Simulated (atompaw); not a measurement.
**Scattering properties, PAW (atompaw) potential for Rb (Z = 37)**

rubidium (Rb), PAW, made with atompaw 4.2.0.5 (PBE, scalar-relativistic). Core [Ar] 3d10, reference 4s2 4p6 5s1 5p0. Waves: 4s (bound): rc 1.55 bohr; 5s (bound): rc 2.55 bohr; 4p (bound): rc 1.75 bohr; 5p (bound, empty): rc 3.00 bohr; 4d channel at 0.1 Ry: rc 3.00 bohr; 4d channel at 1.15 Ry: rc 2.55 bohr. Local part: bessel scheme, radius 2.85 bohr. Core correction: smooth core density matched at 2.50 bohr. Augmentation charge: sinc compensation charge, radius 2.90 bohr; PAW radius 3.00 bohr; waves and projectors: custom polynom gramschmidtortho.

The phase is arctan(r·u′/u) with u = r·R(r), unwrapped; energies in Ry, scanned from -4 to 5 Ry. A pole is an energy at which the radial function vanishes at the test radius. The pseudo phase is shifted by a multiple of π to meet the all-electron one at the reference energy, and phase errors are pseudo minus all-electron; the curves can meet again beyond the range given. Levels narrower than the energy grid can be missing from the lists of poles.

For each channel, where are the poles, and over which energies does the pseudopotential scatter like the atom?

```tsv
channel	radius (bohr)	reference energy (Ry)	poles, all-electron	poles, pseudo	unbroken range about the reference energy with phases within 0.05 rad	phase error 1 Ry above the reference energy (rad)
s	3.02	-0.16	-2.27, 2.78	-2.27, 2.69	below 4.3	-0.006
p	3.02	-0.06	-0.97, 3.80	-0.97, 3.73	the whole range	-0.003
d	3.02	0.10	1.02	1.02	below 2.8	+0.000
```

Phases in the d channel:

```json
{"E (Ry)": "-4.00", "all-electron": "1.405", "pseudo": "1.405"}
{"E (Ry)": "-3.52", "all-electron": "1.394", "pseudo": "1.394"}
{"E (Ry)": "-3.04", "all-electron": "1.381", "pseudo": "1.381"}
{"E (Ry)": "-2.56", "all-electron": "1.363", "pseudo": "1.363"}
{"E (Ry)": "-2.08", "all-electron": "1.340", "pseudo": "1.340"}
{"E (Ry)": "-1.60", "all-electron": "1.306", "pseudo": "1.306"}
{"E (Ry)": "-1.12", "all-electron": "1.251", "pseudo": "1.251"}
{"E (Ry)": "-0.64", "all-electron": "1.140", "pseudo": "1.140"}
{"E (Ry)": "-0.16", "all-electron": "0.770", "pseudo": "0.770"}
{"E (Ry)": "0.32", "all-electron": "-0.910", "pseudo": "-0.910"}
{"E (Ry)": "0.80", "all-electron": "-1.483", "pseudo": "-1.483"}
{"E (Ry)": "1.28", "all-electron": "-1.648", "pseudo": "-1.648"}
{"E (Ry)": "1.76", "all-electron": "-1.768", "pseudo": "-1.768"}
{"E (Ry)": "2.24", "all-electron": "-1.938", "pseudo": "-1.935"}
{"E (Ry)": "2.72", "all-electron": "-2.413", "pseudo": "-2.386"}
{"E (Ry)": "3.20", "all-electron": "-3.810", "pseudo": "-3.737"}
{"E (Ry)": "3.68", "all-electron": "-4.368", "pseudo": "-4.337"}
{"E (Ry)": "4.16", "all-electron": "-4.535", "pseudo": "-4.514"}
{"E (Ry)": "4.64", "all-electron": "-4.617", "pseudo": "-4.598"}
```

The atompaw run behind this needed 11 s (wall time) on one thread (processor not recorded).
